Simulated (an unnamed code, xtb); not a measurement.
**Relative energy of two structures of C3H3FLiNa**

Structure I: a singlet given by its coordinates. Structure II: a singlet given by its coordinates. Both are isolated molecules in the gas phase, relaxed with PBE-D3(BJ)/def2-SVP.

I (Å):

```yaml
atoms:
  - { symbol: C, position_ang: [-1.2102, 0.7887, 0.3071] }
  - { symbol: C, position_ang: [-0.9818, 1.9376, 1.1880] }
  - { symbol: C, position_ang: [-1.3776, -0.2588, -0.3562] }
  - { symbol: F, position_ang: [-2.1655, -1.4070, -3.1257] }
  - { symbol: Li, position_ang: [-1.6945, -1.8578, -1.5721] }
  - { symbol: Na, position_ang: [-2.0409, 0.5606, -2.5285] }
  - { symbol: H, position_ang: [-1.9096, 2.5225, 1.3689] }
  - { symbol: H, position_ang: [-0.6096, 1.6083, 2.1821] }
  - { symbol: H, position_ang: [-0.2255, 2.6418, 0.7787] }
```

Close contacts (Å): C1–C2 1.47, C1–C3 1.25, C3–Li5 2.03, C3–Na6 2.41, F4–Li5 1.68, F4–Na6 2.06, Li5–Na6 2.62, C2–H7 1.11, C2–H8 1.11, C2–H9 1.11.

II (Å):

```json
{"atom": "C", "x (Å)": "-0.6674", "y (Å)": "-0.7702", "z (Å)": "1.0778"}
{"atom": "C", "x (Å)": "-1.6516", "y (Å)": "0.0133", "z (Å)": "0.7904"}
{"atom": "C", "x (Å)": "-2.5846", "y (Å)": "0.9055", "z (Å)": "0.3450"}
{"atom": "F", "x (Å)": "0.8300", "y (Å)": "0.6881", "z (Å)": "-1.5469"}
{"atom": "Li", "x (Å)": "0.8379", "y (Å)": "-0.4084", "z (Å)": "-0.2843"}
{"atom": "Na", "x (Å)": "-0.9935", "y (Å)": "1.5891", "z (Å)": "-1.4452"}
{"atom": "H", "x (Å)": "-0.6947", "y (Å)": "-1.4839", "z (Å)": "1.9191"}
{"atom": "H", "x (Å)": "-2.7424", "y (Å)": "1.8499", "z (Å)": "0.8990"}
{"atom": "H", "x (Å)": "-3.4538", "y (Å)": "0.5405", "z (Å)": "-0.2338"}
```

Close contacts (Å): C1–C2 1.29, C1–Li5 2.06, C2–C3 1.37, C3–Na6 2.49, F4–Li5 1.67, F4–Na6 2.04, Li5–Na6 2.95, C1–H7 1.10, C3–H8 1.11, C3–H9 1.11.

Q: Estimate which is lower in electronic energy at CCSD(T)/def2-SVP + ΔMP2/def2-TZVPP, and by roughly how much.

A: The CCSD(T)/def2-SVP + ΔMP2/def2-TZVPP calculation puts structure I lower, by 8.7 kcal/mol.

The same difference at several levels:

```
                             level             geometry  E(II) − E(I) (kcal/mol)  departure from the last row (kcal/mol)  job, with rough time for the two
               PBE-D3(BJ)/def2-SVP  PBE-D3(BJ)/def2-SVP                      −0.8                                    −9.5                optimisation, 40 s
                       HF/def2-SVP  PBE-D3(BJ)/def2-SVP                     +10.7                                    +1.9           part of the CCSD(T) run
                      MP2/def2-SVP  PBE-D3(BJ)/def2-SVP                     +10.1                                    +1.3           part of the CCSD(T) run
                  CCSD(T)/def2-SVP  PBE-D3(BJ)/def2-SVP                      +8.3                                    −0.4                      single point
CCSD(T)/def2-SVP + ΔMP2/def2-TZVPP  PBE-D3(BJ)/def2-SVP                      +8.7                                                        single point, 21 s
```

PBE-D3(BJ)/def2-SVP puts the two in the other order. The largest departure from CCSD(T)/def2-SVP + ΔMP2/def2-TZVPP is that of PBE-D3(BJ)/def2-SVP, 9.5 kcal/mol. Levels run at GFN2-xTB geometries aren't shown. The last row adds to CCSD(T) the change of the MP2 difference between the two basis sets, here +0.4 kcal/mol.

With harmonic frequencies from PBE-D3(BJ)/def2-SVP (ideal gas, rigid rotor, one conformer each, 200 K, 1 atm): on the last row, ΔE + ΔZPE = +7.8 kcal/mol. A mode under 50 cm⁻¹ makes harmonic enthalpies and free energies unreliable, so none is given.

The correlated steps freeze 5 core orbitals; the last core shell of Li and Na is correlated, in a basis made for valence electrons. Run with the unnamed code; the last row on 2 threads of Arm Neoverse V2 on a shared host.
